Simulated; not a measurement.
Reactions of CH₇B₂ClSi, SMILES `BC([SiH3])BCl`.

Calculated with an electronic-structure code (gas phase, PBE0-D4/def2-TZVP geometries, no zero-point term in ΔE). CBS: MP2 limit from def2 TZ/QZ plus the TZ coupled-cluster correction, frozen cores. This one scheme is used for every species. DFT in def2-TZVPP. For Ge, Mg outer-core shells are correlated without core-valence functions, which leaves a few kJ/mol of doubt a bond. Scalar relativity is left out up to krypton. One conformer a species, not always the lowest. Close contacts that the SMILES don't draw, and that count in the energies: H···Si 1.63 Å in `O[SiH]1C[SiH2]1`.

```json
{"reaction": "`BC([SiH3])BCl` + `O=C[CH2][GeH3]` → `O=CCBCl` + `B[CH]([SiH3])[GeH3]`", "CCSD(T)/CBS(def2) (eV)": "0.17"}
{"reaction": "`BC([SiH3])BCl` + `O[SiH2][SiH3]` → `[SiH3][SiH2]BCl` + `BC(O)[SiH3]`", "CCSD(T)/CBS(def2) (eV)": "?"}
{"reaction": "`BC([SiH3])BCl` + HCl → `ClBCl` + `BC[SiH3]`", "CCSD(T)/CBS(def2) (eV)": "?"}
{"reaction": "`BC([SiH3])BCl` + `CC(O)[SiH3]` → `CC([SiH3])BCl` + `BC(O)[SiH3]`", "CCSD(T)/CBS(def2) (eV)": "0.39"}
{"reaction": "`BC([SiH3])BCl` + `C#CN` → `NBCl` + `BC([SiH3])C#C`", "CCSD(T)/CBS(def2) (eV)": "-1.43"}
{"reaction": "`BC([SiH3])BCl` + `O[SiH]1C[SiH2]1` → `ClB[SiH]1C[SiH2]1` + `BC(O)[SiH3]`", "CCSD(T)/CBS(def2) (eV)": "2.17"}
{"reaction": "`BC([SiH3])BCl` + `C[S][Mg][OH]` → `C[S][Mg][O][SiH3]` + `BCBCl`", "CCSD(T)/CBS(def2) (eV)": "-0.97"}
{"reaction": "`BC([SiH3])BCl` + `O[SiH3]` → `[SiH3]OBCl` + `BC[SiH3]`", "CCSD(T)/CBS(def2) (eV)": "-1.09"}
{"reaction": "`BC([SiH3])BCl` + `C=C([SiH3])[SiH2][SiH3]` → `BC(=C)[SiH2][SiH3]` + `[SiH3]C([SiH3])BCl`", "CCSD(T)/CBS(def2) (eV)": "?"}
{"reaction": "`BC([SiH3])BCl` + `CC[O][AlH2]` → `BC(B)[SiH3]` + `[AlH2][O]CCCl`", "CCSD(T)/CBS(def2) (eV)": "1.65"}
```

Problem. Fill in the missing values. (Best estimate.)

Solution. The program gave: `BC([SiH3])BCl` + `O[SiH2][SiH3]` → `[SiH3][SiH2]BCl` + `BC(O)[SiH3]`: +2.54 eV; `BC([SiH3])BCl` + HCl → `ClBCl` + `BC[SiH3]`: -0.51 eV; `BC([SiH3])BCl` + `C=C([SiH3])[SiH2][SiH3]` → `BC(=C)[SiH2][SiH3]` + `[SiH3]C([SiH3])BCl`: +0.02 eV.

Largest T1 diagnostic: 0.015, for `ClB[SiH]1C[SiH2]1`.

Wall-clock times of runs on species here (2 to 15 atoms): PBE0-D4/def2-TZVPP single point (28 runs), 0.2 to 8 s each on 2 to 4 threads, plus one NVIDIA H100 GPU for one of the runs; PBE0-D4/def2-TZVP vibrational analysis (19 runs), 1.5 s to 3.3 min each on 2 to 4 threads, plus one NVIDIA H100 GPU for one of the runs. They ran on various AMD EPYC, Arm Neoverse and Intel Xeon processors (where recorded). Some hosts and some GPUs were shared, and the program was a development build.
